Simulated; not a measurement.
`BC([SiH3])=S` + `N[SiH](F)F` → `BN[SiH](F)F` + `[SiH3]C=S` at 298.15 K and 1 bar (ligand exchange at a B–C bond).

Program: an electronic-structure code. Geometries: PBE0-D4/def2-TZVP. ΔE: electronic, gas phase. CCSD(T)/CBS is the MP2 limit (def2-TZVPP, def2-QZVPP) plus CCSD(T) − MP2 in def2-TZVPP, frozen cores. This one scheme is used for every species. One conformer a species, not always the lowest. Close contacts that the SMILES don't draw, and that count in the energies: S···B 2.10 Å in `BC([SiH3])=S`.

```
       species  CCSD(T)/CBS energy (Eh)  H − E (kJ/mol)  S (J/(mol·K))
`BC([SiH3])=S`               -752.65746           156.2          325.9
  `N[SiH](F)F`               -545.34917           123.9          306.8
 `BN[SiH](F)F`               -570.77155           160.8          335.9
   `[SiH3]C=S`               -727.26865           121.9          298.3
```

H − E and S are ideal-gas, rigid-rotor, harmonic terms from PBE0-D4/def2-TZVP, for one conformer and one mirror image of each species. 1 Eh = 2625.50 kJ/mol, R = 8.31446 J/(mol·K).

Problem. By hand: ΔE, ΔH, ΔS and ΔG.

Solution. ΔE = (-570.77155) + (-727.26865) − (-752.65746) − (-545.34917) = -0.03357 Eh = -88.1 kJ/mol. Δ(H − E) = 160.8 + 121.9 − 156.2 − 123.9 = 2.6, so ΔH = -85.5 kJ/mol. ΔS = 335.9 + 298.3 − 325.9 − 306.8 = 1.5 J/(mol·K). ΔG = -85.5 − 298.15 × (1.5)/1000 = -85.9 kJ/mol.

Problem. By hand: the equilibrium constant, and the temperature at which ΔG would vanish if ΔH and ΔS stayed fixed.

Solution. log₁₀ K = −ΔG/(RT ln 10) = 15.0. ΔH and −TΔS have one sign here, so there is no such temperature. One of them is within its doubt of zero, so this could turn.

The number of gas molecules stays the same, so ΔS is small and ΔH decides. A doubt of 5 kJ/mol in ΔE shifts log₁₀ K by 0.9 here. Other conformers and mirror images would add mixing entropy, several J/(mol·K) or more a flexible species. Modes under 60 cm⁻¹, often nearly free rotors, make the harmonic entropy too high. These are equilibria of isolated gas molecules and say nothing of rates. Largest T1 diagnostic: 0.020 (customary marks: 0.02 for closed shells, 0.045 for open ones).

Wall-clock times of runs on species here (7 to 9 atoms): PBE0-D4/def2-TZVPP single point (4 runs), 2.4 to 4 s each on 2 threads; CCSD(T)/def2-QZVPP single point, 6 s on one NVIDIA H100 GPU, with 2 threads; MP2/def2-QZVPP single point (3 runs), 13 to 28 s each on 2 threads; PBE0-D4/def2-TZVP relaxation (4 runs), 30 to 46 s each on 2 threads; CCSD(T)/def2-TZVPP single point (4 runs), 2.5 s to 2.1 min each on 2 threads, plus one NVIDIA H100 GPU for one of the runs; PBE0-D4/def2-TZVP vibrational analysis (4 runs), 59 s to 2.5 min each on 2 threads. They ran on various AMD EPYC, Arm Neoverse and Intel Xeon processors. The hosts and some GPUs were shared, and the program was a development build.
